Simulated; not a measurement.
`[F][Ga]([Cl])[Br]` + `O=C/C=C\O` → `[F][Ga-]1([Cl])[O]C=CC=[O+]1` + HBr at 700 K and 1 bar (ligand exchange at a Ga–Br bond).

Computed with an electronic-structure code on PBE0-D4/def2-TZVP structures; ΔE is electronic, products minus reactants. CCSD(T)/CBS adds triple-zeta CCSD(T) − MP2 to the extrapolated MP2 energy (def2 sets, frozen cores). For Br, Ga outer-core shells are correlated without core-valence functions, which leaves a few kJ/mol of doubt a bond. Scalar relativity is left out up to krypton. Each species was taken in one conformer, which may not be the lowest.

```csv
species,CCSD(T)/CBS energy (Eh),H − E (kJ/mol),S (J/(mol·K))
`[F][Ga]([Cl])[Br]`,-5056.97994,59.9,407.6
`O=C/C=C\O`,-266.88308,235.0,375.8
`[F][Ga-]1([Cl])[O]C=CC=[O+]1`,-2749.96297,255.4,535.5
HBr,-2573.91920,36.5,223.7
```

H − E and S are ideal-gas, rigid-rotor, harmonic terms from PBE0-D4/def2-TZVP, for one conformer and one mirror image of each species. 1 Eh = 2625.50 kJ/mol, R = 8.31446 J/(mol·K).

By hand: ΔE, ΔH, ΔS and ΔG.

ΔE = (-2749.96297) + (-2573.91920) − (-5056.97994) − (-266.88308) = -0.01915 Eh = -50.3 kJ/mol. Δ(H − E) = 255.4 + 36.5 − 59.9 − 235.0 = -3.0, so ΔH = -53.3 kJ/mol. ΔS = 535.5 + 223.7 − 407.6 − 375.8 = -24.2 J/(mol·K). ΔG = -53.3 − 700 × (-24.2)/1000 = -36.4 kJ/mol.

By hand: the equilibrium constant, and the temperature at which ΔG would vanish if ΔH and ΔS stayed fixed.

log₁₀ K = −ΔG/(RT ln 10) = 2.7. ΔG = 0 at ΔH/ΔS = 2202 K.

ΔH outweighs TΔS. A doubt of 5 kJ/mol in ΔE shifts log₁₀ K by 0.4 here. Other conformers and mirror images would add mixing entropy, several J/(mol·K) or more a flexible species. Modes under 60 cm⁻¹, often nearly free rotors, make the harmonic entropy too high. These are equilibria of isolated gas molecules and say nothing of rates. Largest T1 diagnostic: 0.018 (customary marks: 0.02 for closed shells, 0.045 for open ones).

Wall times of runs on species here (2 to 11 atoms): PBE0-D4/def2-TZVP relaxation (4 runs), 2.5 to 30 s each on 2 threads, plus one NVIDIA H100 GPU for one of the runs; PBE0-D4/def2-TZVP vibrational analysis (4 runs), 3.5 s to 4.3 min each on 2 threads, plus one NVIDIA H100 GPU for one of the runs. The processor was AMD EPYC 7R13 (where recorded). Some hosts and some GPUs were shared, and the program was a development build.
